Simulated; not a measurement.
Au(CO)Me (C2H3AuO): single points at one geometry.

```yaml
crystal:
  periodic: [false, false, false]
  atoms:
    - {symbol: Au, position_ang: [-0.006573, 0.007174, 0.615702]}
    - {symbol: C, position_ang: [-0.025682, 0.037303, 2.579402]}
    - {symbol: O, position_ang: [-0.036067, 0.056674, 3.710606]}
    - {symbol: C, position_ang: [0.014080, -0.021317, -1.430473]}
    - {symbol: H, position_ang: [-1.010460, -0.056264, -1.835058]}
    - {symbol: H, position_ang: [0.557908, -0.902456, -1.807869]}
    - {symbol: H, position_ang: [0.506784, 0.878897, -1.832311]}
basis:
  gaussian: {orbitals: def2-TZVPD, initial_orbitals: start.molden}
hamiltonian: {xc: pbe0, dispersion: d4}
scf: {omitted_lower_state_checks: [starts]}
output: {orbitals: {seedname: orbitals}}
```

The file start.molden holds the orbitals of an earlier run on this structure, at another level or in another basis.

```sh
$ dft run in.yaml --threads 4 --pin off --events-out ev --progress --plain --max-ram 3916MiB
```

Shortened log:

```
Functional definition: PBE0
1096 factors; their error is unknown
mean field evaluation 1: about -7860.7055 eV, gradient 3.3e0 eV
mean field evaluation 2: about -7860.7311 eV, gradient 3.5e-2 eV
mean field evaluation 4: about -7860.7708 eV, gradient 1.2e-4 eV
mean field -7860.77083349 eV, -288.8779999088 hartree, gradient 1.6e-5 eV, S^2 0.000000; 0 other end points of the search recorded, 0 dependent functions left out
reference -7860.77087143 eV, -288.8780013032 hartree; 21, 21 occupied and 163, 163 virtual orbitals, 1096 factors
Total energy: -7860.87366774 eV, -288.8817789978 hartree
Checks for a lower state left out: starts
```

It took 1.6 s on 4 threads of Arm Neoverse V2 on a shared host.

As the first input, with `gaussian: {orbitals: def2-TZVP, initial_orbitals: start.molden}`, `correlation: {method: mp2}` and without the key `hamiltonian` (abridged; 0.85 s):

```
Functional definition: HF
mean field -7815.26745842 eV, -287.2057817183 hartree, gradient 6.2e-6 eV, S^2 0.000000
3 core orbitals not correlated: weight in the atoms' cores, before any rotation towards them, 1.000 or more for the frozen orbitals, at most 0.000 for the correlated occupied ones
second order -27.57720060 eV of doubles, -0.00000000 eV of singles
Total energy: -7842.84465902 eV, -288.2192251478 hartree
Checks for a lower state left out: starts
```

As the first input, with `gaussian: {orbitals: def2-TZVP, initial_orbitals: start.molden}`, `hamiltonian: {xc: pbe, dispersion: d4}` (abridged; 0.9 s):

```
Functional definition: PBE
mean field -7862.11207023 eV, -288.9272894500 hartree, gradient 2.2e-5 eV, S^2 0.000000
Total energy: -7862.23443265 eV, -288.9317861862 hartree
Checks for a lower state left out: starts
```

As the first input, with `gaussian: {orbitals: def2-TZVPP, initial_orbitals: start.molden}`, `correlation: {method: ccsd_t}` and without the key `hamiltonian` (abridged; 83 s):

```
Functional definition: HF
mean field -7815.32668641 eV, -287.2079583068 hartree, gradient 7.3e-6 eV, S^2 0.000000
3 core orbitals not correlated: weight in the atoms' cores, before any rotation towards them, 1.000 or more for the frozen orbitals, at most 0.000 for the correlated occupied ones
second order -32.89989266 eV of doubles, -0.00000000 eV of singles
cycle   1  -30.38910913 eV  change     2.5e0 eV  update   1.7e-1
cycle   2  -31.44172162 eV  change    -1.1e0 eV  update   7.1e-2
cycle   3  -31.68049911 eV  change   -2.4e-1 eV  update   2.8e-2
cycle   4  -31.67429730 eV  change    6.2e-3 eV  update   1.0e-2
cycle   5  -31.65075460 eV  change    2.4e-2 eV  update   3.8e-3
cycle   6  -31.65430294 eV  change   -3.5e-3 eV  update   1.5e-3
cycle   7  -31.65461752 eV  change   -3.1e-4 eV  update   5.5e-4
cycle   8  -31.65415394 eV  change    4.6e-4 eV  update   2.1e-4
cycle   9  -31.65413741 eV  change    1.7e-5 eV  update   8.3e-5
cycle  10  -31.65422786 eV  change   -9.0e-5 eV  update   3.5e-5
cycle  11  -31.65415474 eV  change    7.3e-5 eV  update   1.4e-5
cycle  12  -31.65415194 eV  change    2.8e-6 eV  update   4.8e-6
perturbative correction -1.40846540 eV, -0.0517601487 hartree
Total energy: -7848.38930374 eV, -288.4229870833 hartree
Checks for a lower state left out: starts
```

As the first input, with `gaussian: {orbitals: def2-TZVP, initial_orbitals: start.molden}`, `hamiltonian: {xc: {name: LC-wPBE, parameters: {omega: 0.15/bohr}}}` (abridged; 1.1 s):

```
Functional definition: LC-wPBE
mean field -7863.17856563 eV, -288.9664824329 hartree, gradient 1.8e-5 eV, S^2 0.000000
Total energy: -7863.17856568 eV, -288.9664824348 hartree
Checks for a lower state left out: starts
```

The first input with `gaussian: {orbitals: def2-TZVP, initial_orbitals: start.molden}`, `hamiltonian: {xc: {name: PBE-QIDH}}` and without the key `output` (abridged; 2.1 s):

```
Functional definition: PBE-QIDH
mean field -7844.65933518 eV, -288.2859132669 hartree, gradient 2.2e-6 eV, S^2 0.000000
3 core orbitals not correlated: weight in the atoms' cores, before any rotation towards them, 1.000 or more for the frozen orbitals, at most 0.000 for the correlated occupied ones
second order -31.04696127 eV of doubles, -0.00000000 eV of singles
Total energy: -7855.00833457 eV, -288.6662319796 hartree
Checks for a lower state left out: starts
```

First input, but with `gaussian: {orbitals: def2-TZVP, initial_orbitals: start.molden}`, `hamiltonian: {xc: pbe}`, `correlation: {method: rpa}` and without the key `output` (abridged; 2.1 s):

```
Functional definition: PBE
mean field -7862.11202119 eV, -288.9272876476 hartree, gradient 5.9e-6 eV, S^2 0.000000
3 core orbitals not correlated: weight in the atoms' cores, before any rotation towards them, 1.000 or more for the frozen orbitals, at most 0.000 for the correlated occupied ones
Total energy: -7852.80878881 eV, -288.5854001637 hartree
Checks for a lower state left out: starts
```

Geometry: PBE0-D4/def2-SVP.

In the def2 sets Au takes a core potential; there is no spin–orbit coupling. Correlated methods freeze 3 core orbitals; core or outer-core shells of Au are correlated, in sets that lack core-valence functions.
